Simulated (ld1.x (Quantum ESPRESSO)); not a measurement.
## Pseudopotential generation for curium: TM semilocal, PBEsol, scalar-relativistic.

Cm (Z = 96), norm-conserving Troullier–Martins (semilocal form), made with ld1.x (Quantum ESPRESSO) 7.5 (PBEsol, scalar-relativistic). Core [Rn], reference 5f7 6d1 7s1.5 7p0 (charge +0.5). Waves: 7s (bound): rc 3.20 bohr; 6d (bound): rc 2.55 bohr; 5f (bound): rc 1.05 bohr; 7p (bound, empty): rc 3.70 bohr. Local part: the p channel. Core correction: none.

All-electron outer shells of the reference configuration (PBEsol, scalar-relativistic, ld1.x):

```csv
shell,level (eV),outermost node (bohr),outermost maximum (bohr)
6s,-59.19,0.72,1.23
6p,-29.06,0.82,1.49
5f,-9.88,0.40,0.91
7s,-7.16,1.60,3.15
6d,-4.83,0.98,2.22
7p,-3.16,2.04,4.42
```

Results:

* Cutoffs needed: 180 Ry and 200 Ry (the cutoffs (Ry, on a coarse ladder) from which the occupation-weighted sum of valence levels, in a spherical-Bessel basis at the reference potential, stays within 10 and 1 mRy of its value at 400 Ry)
* Ghost test: no extra level below or beside the all-electron valence levels (s, d, f, p tested); the semilocal form is local in each channel, so this says nothing of the separable form that plane-wave codes build from it (spherical-Bessel basis up to 400 Ry, 20 bohr box)
* Largest excitation error: -238 meV (all-electron minus pseudo) for 5f6 6d2 7s1 7p0, out of 7 test configurations

Generation and tests took about 4.2 s on one core of a shared server CPU.
